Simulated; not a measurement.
Consider the ligand exchange at the Al–C bond: `[NH2][AlH][CH]=S` + NH₃ → `[NH2][AlH][NH2]` + `C=S`.

Computed with an electronic-structure code on PBE0-D4/def2-TZVP structures; ΔE is electronic, products minus reactants. CCSD(T)/CBS adds triple-zeta CCSD(T) − MP2 to the extrapolated MP2 energy (def2 sets, frozen cores). This one scheme is used for every species. Functionals use def2-TZVPP. Each species was taken in one conformer, which may not be the lowest.

CCSD(T)/CBS gives -0.78 eV.

Problem. Another level gave -0.70 eV. Which?
A. MP2/def2-TZVPP
B. CAM-B3LYP/def2-TZVPP
C. BLYP-D4/def2-TZVPP
D. revPBE-D4/def2-TZVPP

Solution. D. revPBE-D4 -0.70, MP2/def2-TZVPP -0.81, BLYP-D4 -0.76, CAM-B3LYP -0.87 eV.

Largest T1 diagnostic among the species: 0.016.

From PBE to PBE0 (25 % exact exchange), in def2-TZVPP and without D4, ΔE moves by −0.04 eV. The D4 term adds +0.05 eV with B3LYP and +0.03 eV with PBE0; it sums over pairs of atoms, weighted by their polarisabilities, and B3LYP, whose exchange is more repulsive, gets the larger term.

B3LYP here is the variant with VWN-RPA as its local correlation; programs differ in this.

CCSD(T)/CBS has its own doubt, a few kJ/mol and more with outer-core shells, so smaller differences from it don't rank the levels.

Wall times of runs on species here (4 to 8 atoms): BLYP-D4/def2-TZVPP single point (4 runs), 0.46 to 1.6 s each; PBE0-D4/def2-TZVP vibrational analysis (4 runs), 7.5 to 75 s each. They ran on 2 to 4 threads of various AMD EPYC, Arm Neoverse and Intel Xeon processors. The hosts were shared, and the program was a development build.
